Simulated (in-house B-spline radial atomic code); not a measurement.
**Ionising Pu³⁺ with different functionals**

Computed with an all-electron radial atomic-structure program (B-spline basis): scalar-relativistic (spin-free X2C) Hamiltonian, Fermi nucleus of rms radius 5.8948 fm, spin-polarised at highest spin, spherical fractional occupations for the functionals, the average over the highest-spin determinants for Hartree-Fock. The ionisation energy is the difference of two self-consistent energies, [Rn] 5f5 → [Rn] 5f4, without Breit or QED terms; ε is the level of the shell that loses the electron (its least bound occupied spin orbital). There is no spin-orbit coupling in this Hamiltonian.

Hybrids are left out here: with spherical fractional occupations of an open shell their exact exchange keeps a self-interaction that integer-occupation calculations don't have.

```tsv
method	rung	ΔSCF (eV)	-ε(5f) (eV)
Hartree-Fock	Hartree-Fock	34.14	36.28
LDA VWN5	LDA	36.76	29.53
LDA PW92	LDA	36.75	29.52
LDA exchange-only	LDA	35.24	28.08
PBE	GGA	36.59	29.37
PBEsol	GGA	36.60	29.38
BLYP	GGA	36.30	29.09
RPBE	GGA	36.55	29.33
PW91	GGA	36.64	29.42
BP86	GGA	36.63	29.41
AM05	GGA	36.60	29.37
OLYP	GGA	36.93	29.66
TPSS	meta-GGA	36.49	29.27
SCAN	meta-GGA	36.55	29.33
r2SCAN	meta-GGA	36.59	29.39
revTPSS	meta-GGA	36.50	29.28
```

(1) How do they compare with the NIST value?

## Answers

(1) NIST lists 35.0 eV ± 0.4 (semi-empirical, ground level to ground level). Errors run from -0.86 to +1.93 eV. The correlated functionals all miss on the same side by more than they spread, so the cause is common to them (spin-orbit coupling, Breit-QED terms, multiplet and fine-structure energies, or a listed next ion that isn't the cheapest removal here) and closeness doesn't rank the functionals. Hartree-Fock also lacks correlation.

Timing: 16 timed runs behind this took 0.68 to 1.3 s of wall time each (median 0.71 s), on one thread (processor not recorded).
